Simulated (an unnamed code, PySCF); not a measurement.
Ga(H)(Cl)2(SH2) (Cl₂GaH₃S), SMILES S.[Cl][GaH][Cl] (of its parts, which are bonded in the computed structure), neutral, multiplicity 1.

Geometry: r2SCAN-D4/def2-SVP. The structure was generated by enumeration; whether it is a known compound was not checked.

Vertical ionisation energy (IE) and electron affinity (EA) in eV. Rows of orbital energies are one-electron estimates. Where ΔSCF, EOM or ADC give a negative EA the extra electron is unbound and the value depends on the basis.

| level | IE | EA |
|---|---|---|
| −ε(HOMO), −ε(LUMO), B3LYP/def2-TZVP (PySCF) | ___ | ___ |
| −ε(HOMO), −ε(LUMO), PBE/def2-TZVP (PySCF) | 7.19 | 1.87 |
| ΔSCF, CAM-B3LYP/def2-SVPD (unnamed code), final states of multiplicity 2 and 2 | 10.83 | -0.59 |
| ΔSCF, PBE/def2-SVPD (unnamed code), final states of multiplicity 2 and 2 | 9.99 | -0.35 |

### Question
Some entries are withheld; supply them. (The exact figures need the calculation; the answer reports its results.)

### Answer

- −ε(HOMO), −ε(LUMO), B3LYP/def2-TZVP (PySCF), IE: 8.27
- −ε(HOMO), −ε(LUMO), B3LYP/def2-TZVP (PySCF), EA: 1.15

### Question
What vertical singlet–triplet gap does ΔSCF give with CAM-B3LYP/def2-SVPD (unnamed code) and with PBE/def2-SVPD (unnamed code)? (An estimate is asked for; the answer gives what the named calculation found.)

### Answer
6.38 and 5.56 eV (triplet above singlet where positive).
